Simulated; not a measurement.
Reactions of C2H8N2Si, SMILES `CNC(=N)[SiH3]`.

Computed with an electronic-structure code on PBE0-D4/def2-TZVP structures; ΔE is electronic, products minus reactants. CCSD(T)/CBS is the MP2 limit (def2-TZVPP, def2-QZVPP) plus CCSD(T) − MP2 in def2-TZVPP, frozen cores. This one scheme is used for every species. Functionals use def2-TZVPP. Triplets are unrestricted, without spin–orbit coupling. Elements past krypton have def2 core potentials. For Ge, Mg, Ti, Y outer-core shells are correlated without core-valence functions, which leaves a few kJ/mol of doubt a bond. Scalar relativity is left out up to krypton. Each species was taken in one conformer, which may not be the lowest.

| reaction | B2PLYP (eV) | ωB97X-V (eV) | CCSD(T)/CBS(def2) (eV) |
| --- | --- | --- | --- |
| `CNC(=N)[SiH3]` → `[CH2]` (triplet) + `N=C(N)[SiH3]` | 4.26 | 4.48 | 4.36 |
| `CNC(=N)[SiH3]` + `C[O][MgH]` → `[MgH][O][SiH3]` + `CNC(C)=N` | -2.19 | -2.16 | -2.22 |
| `CNC(=N)[SiH3]` + `O[SiH](O)F` → `O[Si](O)(F)[SiH3]` + `CNC=N` | 0.05 | 0.00 | 0.06 |
| `CNC(=N)[SiH3]` + `[OH][GeH2][SH]` → `[SiH3][O][GeH2][SH]` + `CNC=N` | -1.13 | -1.10 | -1.10 |
| `CNC(=N)[SiH3]` + `N[SiH](N)O` → `CN[SiH](N)O` + `N=C(N)[SiH3]` | 0.27 | 0.26 | 0.29 |
| `CNC(=N)[SiH3]` → `NC(N)=C[SiH3]` | -0.31 | -0.31 | -0.33 |
| `CNC(=N)[SiH3]` + `C[N](C)[Y]([OH])[OH]` → `C[N](C)[Y]([OH])[O][SiH3]` + `CNC=N` | -1.29 | -1.23 | -1.24 |
| `CNC(=N)[SiH3]` + `[CH3][Al]([OH])[SiH3]` → `[CH3][Al]([SiH3])[SiH3]` + `CNC(=N)O` | 1.58 | 1.43 | 1.59 |
| `CNC(=N)[SiH3]` → `CN(C)[Si]N` | -1.20 | -1.15 | -1.28 |
| `CNC(=N)[SiH3]` + `[OH][Ti]([SH])([Cl])[Cl]` → `C[S][Ti]([OH])([Cl])[Cl]` + `N=C(N)[SiH3]` | -0.08 | -0.05 | -0.10 |

Largest T1 diagnostic: 0.026, for `[OH][Ti]([SH])([Cl])[Cl]`, so its coupled-cluster energy is less sure.

Wall-clock times of runs on species here (3 to 17 atoms): PBE0-D4/def2-TZVPP single point (22 runs), 0.5 to 6 s each on 2 to 4 threads, plus one NVIDIA H100 GPU for 4 of the runs; CCSD(T)/def2-TZVPP single point (22 runs), 1 s to 4.5 min each on 2 to 4 threads, plus one NVIDIA H100 GPU for 5 of the runs. They ran on various AMD EPYC, Arm Neoverse and Intel Xeon processors (where recorded). Some hosts and some GPUs were shared with other jobs. The program was a development build.
